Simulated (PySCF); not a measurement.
Someone meant to run PySCF with LC-WPBE/6-31G, TDA on C$_{2}$H$_{6}$AlCl (SMILES [CH3][Al]([CH3])[Cl]), singlet, geometry from GFN2-xTB (such geometries of metal compounds can be far from the true shape).

Input for PySCF:
```python
from pyscf import gto, scf, dft, tdscf

mol = gto.Mole()
mol.atom = '''
    Al    0.194547   -0.223448    0.204521
    C     2.047507   -0.632588   -0.406345
    H     2.560219   -1.364193    0.220964
    H     2.671018    0.267573   -0.425376
    H     2.053420   -1.021674   -1.430175
    C    -0.674599   -0.935925    1.851037
    H    -1.581239   -1.502076    1.611980
    H    -0.994730   -0.126506    2.515820
    H    -0.027820   -1.594739    2.433575
    Cl   -0.908672    1.038678   -0.956101
'''
mol.basis = 'sto-3g'
mol.charge = 0
mol.spin = 0
mol.verbose = 4
mol.build()

mf = dft.RKS(mol)
mf.xc = 'lc_wpbe'
mf.kernel()
td = mf.TDA()
td.nstates = 5
td.kernel()
td.analyze()
```

The log (banner, timings and long lists left out):

```
PySCF version 2.14.0

[INPUT] verbose = 4
[INPUT] num. atoms = 10
[INPUT] num. electrons = 48
[INPUT] charge = 0
[INPUT] spin (= nelec alpha-beta = 2S) = 0
[INPUT] symmetry False subgroup None
[INPUT] Mole.unit = angstrom
[INPUT] Symbol           X                Y                Z      unit          X                Y                Z       unit  Magmom
[...]
nuclear repulsion = 190.271155055698
number of shells = 22
number of NR pGTOs = 102
number of NR cGTOs = 34
basis = sto-3g
ecp = {}

******** <class 'pyscf.dft.rks.RKS'> ********
method = RKS
initial guess = minao
damping factor = 0
level_shift factor = 0
DIIS = <class 'pyscf.scf.diis.CDIIS'>
diis_start_cycle = 1
diis_space = 8
diis_damp = 0
SCF conv_tol = 1e-09
SCF conv_tol_grad = None
SCF max_cycles = 50
direct_scf = True
direct_scf_tol = 1e-13
XC library pyscf.dft.libxc version 7.1.2
    S. Lehtola, C. Steigemann, M. J. T. Oliveira, and M. A. L. Marques,  SoftwareX 7, 1–5 (2018)
XC functionals = lc_wpbe
    O. A. Vydrov and G. E. Scuseria,  J. Chem. Phys. 125, 234109 (2006)
radial grids:
    Treutler-Ahlrichs [JCP 102, 346 (1995); DOI:10.1063/1.469408] (M4) radial grids

becke partition: Becke, JCP 88, 2547 (1988); DOI:10.1063/1.454033
pruning grids: <function nwchem_prune>
grids dens level: 3
symmetrized grids: False
atomic radii adjust function: <function treutler_atomic_radii_adjust>
small_rho_cutoff = 0
Set gradient conv threshold to 3.16228e-05
Initial guess from minao.
tot grids = 125144
init E= -772.941745543985
[...]
cycle= 1 E= -773.380768913126  delta_E= -0.439  |g|= 0.302  |ddm|=  3.5
[...]
cycle= 2 E= -773.416922393047  delta_E= -0.0362  |g|= 0.111  |ddm|= 0.697
[...]
cycle= 3 E= -773.420762820346  delta_E= -0.00384  |g|= 0.0211  |ddm|= 0.169
[...]
cycle= 4 E= -773.42097179783  delta_E= -0.000209  |g|= 0.00417  |ddm|= 0.0441
[...]
cycle= 5 E= -773.420981270347  delta_E= -9.47e-06  |g|= 0.000545  |ddm|= 0.0104
[...]
cycle= 6 E= -773.42098146283  delta_E= -1.92e-07  |g|= 4.68e-05  |ddm|= 0.0016
[...]
cycle= 7 E= -773.420981464672  delta_E= -1.84e-09  |g|= 8.26e-06  |ddm|= 0.000144
[...]
cycle= 8 E= -773.42098146475  delta_E= -7.8e-11  |g|= 1.19e-06  |ddm|= 3.36e-05
[...]
Extra cycle  E= -773.420981464754  delta_E= -3.41e-12  |g|= 4.34e-07  |ddm|= 3.49e-06
converged SCF energy = -773.420981464754

******** <class 'pyscf.tdscf.rks.TDA'> for <class 'pyscf.dft.rks.RKS'> ********
nstates = 5 singlet
deg_eia_thresh = 1.000e-03
wfnsym = None
conv_tol = 1e-05
eigh lindep = 1e-12
eigh level_shift = 0
eigh max_cycle = 100

Excitation energies (eV)
[ 8.24924312  9.8704656   9.9400031  10.17679385 10.77815114]

** Singlet excitation energies and oscillator strengths **
Excited State   1:      8.24924 eV    150.30 nm  f=0.0000
      21 -> 25        0.16209
      24 -> 25       -0.68614
Excited State   2:      9.87047 eV    125.61 nm  f=0.0197
      22 -> 25       -0.70222
Excited State   3:      9.94000 eV    124.73 nm  f=0.0000
      21 -> 25        0.68606
      24 -> 25        0.16473
Excited State   4:     10.17679 eV    121.83 nm  f=0.0484
      22 -> 26       -0.16566
      23 -> 25       -0.67820
Excited State   5:     10.77815 eV    115.03 nm  f=0.1223
      21 -> 26       -0.29873
      24 -> 26       -0.62224
      24 -> 27       -0.11987

** Transition electric dipole moments (AU) **
state          X           Y           Z        Dip. S.      Osc.
  1         0.0019      0.0002     -0.0018      0.0000      0.0000
  2        -0.0988     -0.2231     -0.1483      0.0816      0.0197
  3        -0.0012      0.0003      0.0005      0.0000      0.0000
  4        -0.2389      0.2714     -0.2518      0.1941      0.0484
  5        -0.5218     -0.0580      0.4329      0.4630      0.1223

** Transition velocity dipole moments (imaginary part, AU) **
state          X           Y           Z        Dip. S.      Osc.
  1         0.0006      0.0001     -0.0005      0.0000      0.0000
  2        -0.0238     -0.0525     -0.0357      0.0046      0.0085
  3        -0.0001     -0.0001      0.0003      0.0000      0.0000
  4         0.0151     -0.0176      0.0158      0.0008      0.0014
  5        -0.1843     -0.0206      0.1528      0.0577      0.0971

** Transition magnetic dipole moments (imaginary part, AU) **
state          X           Y           Z
  1        -0.5560      0.6349     -0.5850
  2        -0.8586     -0.0944      0.7132
  3        -0.1783      0.2069     -0.1885
  4        -0.0011     -0.0021      0.0037
  5         0.0628      0.1413      0.0941
```

### Question
Diagnose this run.

### Answer
A minimal basis was used for excited states. The run ends without an error and gives excitation energies of 8.25, 9.87, 9.94, 10.18, 10.78 eV, where the correct input gives 5.98, 7.65, 8.02, 8.02, 8.29 eV. Mend: 6-31G.
```diff
 '''
-mol.basis = 'sto-3g'
+mol.basis = '6-31g'
 mol.charge = 0
```
